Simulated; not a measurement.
Values are calculated unless marked as measured or tabulated.
Neutral tennessine inside a hard spherical wall (all orbitals vanish at R), configuration held at [Rn] 5f14 6d10 7s2 7p5 and not refilled when levels cross. Level of theory: scalar-relativistic Kohn-Sham, PBE, spin-polarised, spherical densities, point nucleus; open shells are filled with parallel spins first (spin-orbit coupling, left out, can overturn this in heavy ions) (a radial shooting solver on a logarithmic mesh with Libxc functionals). Eigenvalues in eV for spin up, with the zero of energy where the potential of the charges vanishes at infinity; a dash marks a level that is unbound or too diffuse for the functional's potential to be trusted. A positive occupied level is held by the wall or, in an anion where self-interaction has pushed it up, behind a barrier. The pressure on the wall is -dE/dV.

[
 {"R (bohr)": "free", "E (hartree)": "-53184.9606", "kinetic (hartree)": "76204.493", "e(6p)": "-102.87", "e(6d)": "-31.103", "e(7s)": "-25.420", "e(7p)": "-6.386", "e(7d, empty)": "-", "e(6f, empty)": "-", "pressure (GPa)": "0"},
 {"R (bohr)": "20", "E (hartree)": "-53184.9606", "kinetic (hartree)": "76204.497", "e(6p)": "-102.87", "e(6d)": "-31.103", "e(7s)": "-25.420", "e(7p)": "-6.386", "e(7d, empty)": "-", "e(6f, empty)": "-", "pressure (GPa)": "< 0.0001"},
 {"R (bohr)": "15", "E (hartree)": "-53184.9606", "kinetic (hartree)": "76204.497", "e(6p)": "-102.87", "e(6d)": "-31.103", "e(7s)": "-25.420", "e(7p)": "-6.386", "e(7d, empty)": "0.880", "e(6f, empty)": "2.374", "pressure (GPa)": "< 0.0001"},
 {"R (bohr)": "12", "E (hartree)": "-53184.9606", "kinetic (hartree)": "76204.496", "e(6p)": "-102.87", "e(6d)": "-31.101", "e(7s)": "-25.418", "e(7p)": "-6.385", "e(7d, empty)": "1.172", "e(6f, empty)": "3.332", "pressure (GPa)": "0.000406"},
 {"R (bohr)": "8", "E (hartree)": "-53184.9568", "kinetic (hartree)": "76204.528", "e(6p)": "-102.68", "e(6d)": "-30.914", "e(7s)": "-25.244", "e(7p)": "-6.233", "e(7d, empty)": "2.612", "e(6f, empty)": "6.250", "pressure (GPa)": "0.182"},
 {"R (bohr)": "7", "E (hartree)": "-53184.9465", "kinetic (hartree)": "76204.609", "e(6p)": "-102.34", "e(6d)": "-30.586", "e(7s)": "-24.944", "e(7p)": "-5.958", "e(7d, empty)": "3.698", "e(6f, empty)": "7.655", "pressure (GPa)": "0.870"},
 {"R (bohr)": "5", "E (hartree)": "-53184.7655", "kinetic (hartree)": "76205.616", "e(6p)": "-99.466", "e(6d)": "-27.830", "e(7s)": "-22.507", "e(7p)": "-3.284", "e(7d, empty)": "10.305", "e(6f, empty)": "13.316", "pressure (GPa)": "24.6"},
 {"R (bohr)": "4", "E (hartree)": "-53184.1657", "kinetic (hartree)": "76208.549", "e(6p)": "-94.597", "e(6d)": "-23.312", "e(7s)": "-18.488", "e(7p)": "2.384", "e(7d, empty)": "21.643", "e(6f, empty)": "20.590", "pressure (GPa)": "172"},
 {"R (bohr)": "3.5", "E (hartree)": "-53183.2407", "kinetic (hartree)": "76212.893", "e(6p)": "-89.633", "e(6d)": "-18.801", "e(7s)": "-14.143", "e(7p)": "9.230", "e(7d, empty)": "34.028", "e(6f, empty)": "27.554", "pressure (GPa)": "529"}
]

Cost: 9 timed runs behind this needed 0.42 to 0.6 s of wall time each (median 0.51 s), on one thread (processor not recorded).
